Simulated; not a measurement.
Results of a calculation; reference values are marked as such.
Problem. The table gives one normalised radial function P(r) = r R(r) of Cf2+ in [Rn] 5f10 (r in bohr). Level of theory: scalar-relativistic Kohn-Sham, PBE, spin-unpolarised, spherical densities, point nucleus (a radial shooting solver on a logarithmic mesh with Libxc functionals).

| r | P |
|---|---|
| 0.001233 | 0.0100 |
| 0.001658 | 0.0159 |
| 0.002211 | 0.0249 |
| 0.002973 | 0.0392 |
| 0.003998 | 0.0612 |
| 0.005332 | 0.0931 |
| 0.007168 | 0.1406 |
| 0.009638 | 0.2056 |
| 0.01285 | 0.2849 |
| 0.01728 | 0.3722 |
| 0.02324 | 0.4371 |
| 0.03099 | 0.4292 |
| 0.04167 | 0.2849 |
| 0.05602 | -0.0271 |
| 0.07471 | -0.4061 |
| 0.1005 | -0.6129 |
| 0.1351 | -0.3323 |
| 0.1801 | 0.3626 |
| 0.2422 | 0.8666 |
| 0.3256 | 0.4371 |
| 0.4343 | -0.6757 |
| 0.5839 | -1.4513 |
| 0.785 | -1.2403 |
| 1.047 | -0.5981 |
| 1.408 | -0.1598 |
| 1.893 | -0.0223 |
| 2.524 | -0.0015 |
| 3.394 | 0.0000 |
| 4.563 | 0.0000 |

Which n and l does it have? It may be an empty orbital.

Solution. n = 5, l = 1: the number of nodes gives n - l - 1 = 3, the rise at small r (about r^(l+1), flatter next to the nucleus through relativity) gives l, and the extent must fit the shell. The curve is that of 5p. 5p: eigenvalue -276.42 eV, 3 radial nodes at r = 0.0548, 0.157, 0.368 bohr, <r> = 0.667 bohr, 90 % of the charge inside 0.947 bohr.

The run behind this needed 0.21 s of wall time on one thread of Arm Neoverse V1. The host was shared with other jobs, which can slow a run.
